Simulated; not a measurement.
C₃H₉InTe⁻, that is InMe2(TeMe) with one electron more. Charge -1, multiplicity 2. Geometry PBE-D4/def2-SVP, that of the neutral singlet; atoms count from 1.

```tsv
atom	x (Å)	y (Å)	z (Å)
In1	0.714	0.377	0.139
C2	-0.972	0.652	1.507
H3	-1.391	1.668	1.362
H4	-0.619	0.560	2.553
H5	-1.766	-0.094	1.318
C6	2.683	1.318	0.252
H7	2.976	1.475	1.308
H8	2.640	2.304	-0.254
H9	3.441	0.692	-0.255
Te10	0.338	-1.334	-1.966
C11	-1.756	-1.835	-1.539
H12	-1.955	-1.739	-0.457
H13	-1.915	-2.882	-1.855
H14	-2.417	-1.161	-2.112
```

In the def2 sets In, Te take a core potential; there is no spin–orbit coupling. The highest occupied level of the charge -1 doublet lies above zero (up to 1.11 eV). By energy differences it is unbound by 0.11 eV (vertical, to the charge 0 singlet, at PBE0-D4/def2-TZVPD) and held by the finite basis.

(1) Estimate the Mulliken populations from the PBE0/def2-TZVPD orbitals of the program.

(2) Where does the spin sit?

(3) And the Mayer bond orders between bonded heavy atoms (over 0.3)?

Answers

(1) 
| atom | charge (e) | spin (α − β) |
| --- | --- | --- |
| In1 | -1.27 | 2.05 |
| C2 | -0.28 | -0.57 |
| H3 | 0.17 | 0.05 |
| H4 | 0.11 | 0.11 |
| H5 | 0.06 | 0.11 |
| C6 | -0.44 | -0.47 |
| H7 | 0.10 | 0.11 |
| H8 | 0.17 | 0.05 |
| H9 | 0.11 | 0.08 |
| Te10 | 0.22 | -0.43 |
| C11 | -0.33 | -0.35 |
| H12 | 0.09 | 0.10 |
| H13 | 0.12 | 0.08 |
| H14 | 0.16 | 0.06 |
Mulliken values and Mayer orders depend strongly on the basis. With diffuse functions, as here, like atoms can get unlike values, and bond orders can come out too low or too high.

(2) Summed by element: In 2.05, C -1.39, H 0.77, Te -0.43, of 1 unpaired in all. Largest on single atoms: In1 2.05, C2 -0.57, C6 -0.47.

(3) Te10–C11 1.22 (2.20 Å). Values over 0.3 also appear between atoms too far apart for a bond (C2–C6 0.66 at 3.92 Å; C2–Te10 0.60 at 4.21 Å; C2–C11 0.39 at 4.01 Å; C6–Te10 0.49 at 4.18 Å); they arise where an orbital or an unpaired electron spreads over both atoms.
